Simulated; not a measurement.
A geometry relaxed with B3LYP-D3(BJ)/def2-TZVP, charge 0, multiplicity 1:

```xyz
9

O     -1.7661     0.6965     0.3868
Si    -0.7458    -0.4987    -0.1456
Si     1.4324     0.3424     0.0399
H     -2.7113     0.5266     0.3823
H     -0.9008    -1.7365     0.6654
H     -1.0458    -0.8715    -1.5545
H      1.7481     0.6801     1.4487
H      1.6014     1.5550    -0.7966
H      2.3880    -0.6939    -0.4264
```

Write the SMILES and the bond lengths and angles.

`O[SiH2][SiH3]`
Bonded distances (Å): O1–Si2 1.659, O1–H4 0.960, Si2–Si3 2.342, Si2–H5 1.488, Si2–H6 1.488, Si3–H7 1.483, Si3–H8 1.483, Si3–H9 1.485. Bond angles (°): Si2–O1–H4 118.4, O1–Si2–Si3 106.7, O1–Si2–H5 111.1, O1–Si2–H6 111.1, Si3–Si2–H5 110.6, Si3–Si2–H6 110.6, H5–Si2–H6 106.7, Si2–Si3–H7 110.8, Si2–Si3–H8 110.8, Si2–Si3–H9 108.8, H7–Si3–H8 109.0, H7–Si3–H9 108.7, H8–Si3–H9 108.7.
